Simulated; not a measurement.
A set of 12 reactions (group exchange), with CCSD(T)/CBS values in kJ/mol:

| reaction | ΔE |
| --- | --- |
| `O[SiH]1CCO1` + `CC1CCCC1` → `C[SiH]1CCO1` + `OC1CCCC1` | 151.6 |
| `BOC[SiH2]Cl` + `O[SiH2]O` → `O[SiH](O)C[SiH2]Cl` + `BO` | -135.9 |
| `[F][AlH][SH]` + `CCC` → `CC[CH2][AlH][F]` + H₂S | 126.9 |
| `CN[SiH2]OC` + `OCN[SiH2]O` → `CO[SiH2]N[SiH2]O` + `CNCO` | -14.2 |
| `[CH3][SnH]([NH2])[Cl]` + `C=C(F)CF` → `[CH3][SnH]([NH2])[F]` + `C=C(F)CCl` | 7.1 |
| `[BH2][SnH]([CH3])[SiH3]` + `CC[SiH2]C` → `B[SiH](C)CC` + `[CH3][SnH2][SiH3]` | 20.1 |
| `[OH][Al]([F])[CH2][SiH3]` + `CB(N)[SiH3]` → `NB([SiH3])C[SiH3]` + `[CH3][Al]([OH])[F]` | 1.2 |
| `CO[Si](C)(O)Cl` + `N#C/C=C/F` → `C[Si](O)(Cl)C#N` + `CO/C=C/F` | 136.1 |
| `[CH3][SnH2][SeH]` + `C=CF` → `C=[C](F)[SnH2][CH3]` + H₂Se | 103.6 |
| `[CH3][In]([NH2])[O][SiH3]` + `CCI` → `[CH3][In]([CH3])[NH2]` + `[SiH3]OCI` | 133.2 |
| `C=CCCCCCC` + `CCCCC` → `CCCC(C)CCC` + `C=CCCC` | -6.7 |
| `O=CSC=S` + `CC=N` → `CC(=N)C=O` + `S=CS` | -0.5 |

Calculated with an electronic-structure code (gas phase, PBE0-D4/def2-TZVP geometries, no zero-point term in ΔE). CBS: MP2 limit from def2 TZ/QZ plus the TZ coupled-cluster correction, frozen cores. This one scheme is used for every species. Double bonds are as drawn, so ΔE can hold a change between cis and trans. Functionals use def2-TZVPP. def2 core potentials past Kr. For I, In, Se, Sn outer-core shells are correlated without core-valence functions, which leaves a few kJ/mol of doubt a bond. Scalar relativity is left out up to krypton. Each species was taken in one conformer, which may not be the lowest.

Q: Give the mean, mean absolute and largest difference (level minus CCSD(T)/CBS, kJ/mol) for: PBE-D4, r2SCAN-D4, ωB97X-V, ωB97M-V, B2PLYP, PBE, PBE0, HF/def2-TZVPP, CCSD(T)/def2-TZVPP, HF/def2-QZVPP, MP2/def2-QZVPP, HF/CBS(def2), MP2/CBS(def2), CCSD/CBS(def2). (Best estimate.)

A: the program gave:
```csv
level,mean,mean absolute,largest
PBE-D4,-2.8,6.3,-20.9
r2SCAN-D4,-0.2,3.7,-10.5
ωB97X-V,-1.5,4.0,-7.7
ωB97M-V,-1.9,3.2,-10.4
B2PLYP,1.6,3.0,10.4
PBE,-1.4,7.1,-20.3
PBE0,0.0,5.4,-13.8
HF/def2-TZVPP,7.3,9.2,21.9
CCSD(T)/def2-TZVPP,-1.2,2.4,-7.9
HF/def2-QZVPP,7.4,9.3,22.4
MP2/def2-QZVPP,1.0,3.2,7.5
HF/CBS(def2),7.5,9.3,22.5
MP2/CBS(def2),1.5,4.1,-8.6
CCSD/CBS(def2),1.0,1.5,3.0
```

The largest T1 diagnostic in the set is 0.019, for `O=CSC=S` (customary mark 0.02).

CCSD(T)/CBS is a level of theory with its own doubt, and the functionals carry their triple-zeta basis error, so these figures describe this set and don't rank the functionals.

Wall-clock times of runs on species here (3 to 26 atoms): PBE-D4/def2-TZVPP single point (48 runs), 0.2 to 17 s each on 2 to 6 threads, plus one NVIDIA H100 GPU for 10 of the runs; B97M-V/def2-TZVPP single point (31 runs), 0.55 to 46 s each on 2 to 6 threads, plus one NVIDIA H100 GPU for 6 of the runs; CCSD(T)/def2-QZVPP single point (4 runs), 7.5 s to 4.3 min each on 2 threads; PBE0-D4/def2-TZVP vibrational analysis (26 runs), 2.9 s to 6.2 min each on 2 to 4 threads, plus one NVIDIA H100 GPU for 2 of the runs. They ran on various AMD EPYC, Arm Neoverse and Intel Xeon processors (where recorded). Some hosts and some GPUs were shared with other jobs. The program was a development build.
